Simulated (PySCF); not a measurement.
## How methods differ on the ionisation energy of Pu⁶¹⁺

Pu⁶¹⁺ [Ar] 3d10 4s2 4p3 (4S) → Pu⁶²⁺ [Ar] 3d10 4s2 4p2 (3P), as a difference of total energies. All numbers are calculated (PySCF 2.14, the spin-free X2C one-electron Hamiltonian (Gaussian nucleus), in an uncontracted even-tempered set (18 s from 9.8 bohr⁻², ratio 2.5; 14 p from 13 bohr⁻², ratio 2.5; 7 d from 23 bohr⁻², ratio 2.5; 4 f from 60 bohr⁻², ratio 2.7; 4 g from 89 bohr⁻², ratio 2.7)). Correlated levels: outer shells: [Ne] frozen; virtual orbitals above 40 to 60 times the deepest correlated orbital energy dropped. The calculations carry no spin-orbit coupling.

```
                method  ionisation energy (eV)
                   UHF                  4181.0
                   LDA                  4182.1
                   PBE                  4181.5
                  PBE0                  4181.8
                r2SCAN                  4182.8
               r2SCANh                  4182.8
                PBEsol                  4181.4
    MP2 (outer shells)                  4182.2
SCS-MP2 (outer shells)                  4181.8
```

Spin-orbit coupling is strong in these open shells (close to jj coupling). The scalar numbers leave it out and a first-order estimate fails, so it can dominate the gap to the real levels.

Breit and QED terms and the two-electron picture change are absent.

For comparison: 4068 ± 12 eV (theoretical estimate listed by NIST; NIST Atomic Spectra Database, ionization energies).
